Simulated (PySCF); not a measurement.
Cl$_{2}$Sc, charge +1, singlet, geometry from GFN2-xTB (such geometries of metal compounds can be far from the true shape) (the multiplicity is a formal guess).

PySCF was given this input:
```python
from pyscf import gto, scf, dft

mol = gto.M(
    atom='''
Sc    0.40621830   -0.00029416    0.42871085
Cl    1.19503248    0.37581167   -1.63460469
Cl   -1.69683156   -0.37544829    1.10502071
''',
    basis='6-31g*',
    charge=1,
    verbose=3,
)

mf = dft.RKS(mol)
mf.xc = 'wb97x_v'
mf.grids.atom_grid = (99, 590)
mf.grids.prune = None
mf.kernel()
```

### Question
Predict the HOMO energy from WB97X-V/6-31G* in PySCF.

### Answer
-17.03 eV

### Question
Estimate the HOMO-LUMO gap that WB97X-V/6-31G* returns for this input.

### Answer
9.83 eV

### Question
Give the nuclear repulsion energy at the level WB97X-V/6-31G*.

### Answer
206.3451 Eh

### Question
What is the computed number of basis functions (WB97X-V/6-31G*)?

### Answer
70
